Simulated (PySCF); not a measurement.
cesium atom (Cs), doublet (core potentials on Cs). Base run: M062X/def2-SVP (PySCF).

The PySCF input:
```python
from pyscf import gto, scf, dft

mol = gto.Mole()
mol.atom = '''
    Cs    0.00000000    0.00000000    0.00000000
'''
mol.basis = 'def2-svp'
mol.ecp = {'Cs': 'def2-svp'}
mol.spin = 1
mol.verbose = 3
mol.build()

mf = dft.UKS(mol)
mf.xc = 'm062x'
mf.kernel()
```

Each row names what was changed in the base input (with any setting that the change needs).

```csv
change,ΔE vs base (eV),<S^2>,SCF cycles,outcome
base,0.00,0.750,7,converged
charge = 1; multiplicity = 3,18.04,2.000,37,converged
charge = -1; multiplicity = 1,-0.58,0.000,6,converged
charge = 1; multiplicity = 3; reference = restricted open-shell,18.05,2.000,43,converged
charge = 1; multiplicity = 1,…,0.000,5,converged
charge = 2; multiplicity = 2,27.57,0.750,16,converged
charge = 2; multiplicity = 2; reference = restricted open-shell,27.58,0.750,16,converged
charge = 0; multiplicity = 6,-,-,50,not converged
reference = restricted open-shell,0.00,0.750,7,converged
charge = 0; multiplicity = 6; reference = restricted open-shell,-,-,50,not converged
charge = 0; multiplicity = 4,-,-,50,not converged
```

Problem. Complete the blanks.

Solution. 
- charge = 1; multiplicity = 1, ΔE vs base (eV): 3.84

Open shells are given as the SCF converged; they aren't shown to be the lowest states, and a large step between rows can be another state.

All states are at the same geometry, so the differences are vertical. Another spin state of an ion may lie lower. Anions depend strongly on diffuse functions, and one that lies above the neutral species isn't bound at this level. A row whose <S^2> is well above S(S+1) is a mixture of spin states.
